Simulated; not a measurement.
Reaction (formal exchange of groups at a Ga–C bond): `C#[C][Ga]([F])[Cl]` + `SCCS` → `[F][Ga]([SH])[Cl]` + `C#CCCS`

Gas-phase electronic energies from the program, PBE0-D4/def2-TZVP geometries. CCSD(T)/CBS is the MP2 limit (def2-TZVPP, def2-QZVPP) plus CCSD(T) − MP2 in def2-TZVPP, frozen cores. This one scheme is used for every species. For Ga outer-core shells are correlated without core-valence functions, which leaves a few kJ/mol of doubt a bond. Scalar relativity is left out up to krypton. Each species was taken in one conformer, which may not be the lowest.

| species | CCSD(T)/CBS(def2) energy (Eh) |
| --- | --- |
| `C#[C][Ga]([F])[Cl]` | -2560.25724 |
| `SCCS` | -875.26310 |
| `[F][Ga]([SH])[Cl]` | -2882.02312 |
| `C#CCCS` | -553.52820 |

Problem. Work out ΔE.

Solution. ΔE = (-2882.02312) + (-553.52820) − (-2560.25724) − (-875.26310) = -0.03098 Eh = -81.3 kJ/mol.

Largest T1 diagnostic among the species: 0.014.

In def2-TZVPP, CCSD(T) changes the Hartree–Fock value by +8.5 kJ/mol (the triples alone add +1.3 kJ/mol) and MP2 changes it by +6.4 kJ/mol.

Wall times of runs on species here (5 to 11 atoms): PBE0-D4/def2-TZVPP single point (4 runs), 2.4 to 4.6 s each; PBE0-D4/def2-TZVP vibrational analysis (3 runs), 83 s to 2.7 min each. They ran on 2 to 4 threads of AMD EPYC 7R13 (where recorded). Some hosts were shared with other jobs. The program was a development build.
